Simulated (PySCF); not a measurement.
**A series of square pyramidal complexes of V(III)**

All values are computed with PySCF: state-averaged CASSCF of the d shell with SC-NEVPT2, spin-free X2C, triple-zeta basis on the metal and double-zeta on the ligands, mean-field spin-orbit coupling; model geometries with bond lengths from ionic radii.

| complex | point group | M–L / Å | L–M–L / ° (cis) | solvent |
| --- | --- | --- | --- | --- |
| [V(CN)5]2- | C4v | 1.98 | 88–100 | water |
| [V(NH3)5]3+ | Cs | 2.01 | 88–100 | none |
| [V(SH)5]2- | C1 | 2.32 | 88–100 | water |
| [VCl5]2- | C4v | 2.29 | 88–100 | water |

For [V(CN)5]2- the d shell alone is too small an active space: its values show what this model gives and aren't sound predictions.

(1) Rank by the spin-orbit constant ζ, lowest first.
A. [V(NH3)5]3+
B. [V(SH)5]2-
C. [V(CN)5]2-
D. [VCl5]2-

(2) What are the ground states and moments?

In [V(NH3)5]3+ the next state lies within 300 cm⁻¹ of the lowest, inside the method's error, so which of them is lowest is undecided.

In [V(NH3)5]3+, [V(SH)5]2- the metal orbitals mix much with the ligands', for which an active space of the metal shell alone is small.

The square pyramidal shape is imposed. Real complexes may take another, with another ground state.

## Answers

(1) C (163 cm⁻¹), B (165 cm⁻¹), D (169 cm⁻¹), A (179 cm⁻¹).

(2) 
```csv
complex,shell,ground state (NEVPT2),total orbital splitting (CASSCF fit) / cm⁻¹,μeff(300 K) / μB
[V(CN)5]2-,d2,3E,33249,2.78
[V(NH3)5]3+,d2,3A'',25553,2.73
[V(SH)5]2-,d2,a 2S+1 = 3 state (95 % 3F),20581,2.80
[VCl5]2-,d2,3E,14678,2.73
```

Timing: 4 timed runs behind this (inputs of 6 to 21 atoms) took 11 to 25 s of wall time each, on one thread of Arm Neoverse V1. The hosts were shared with other jobs.
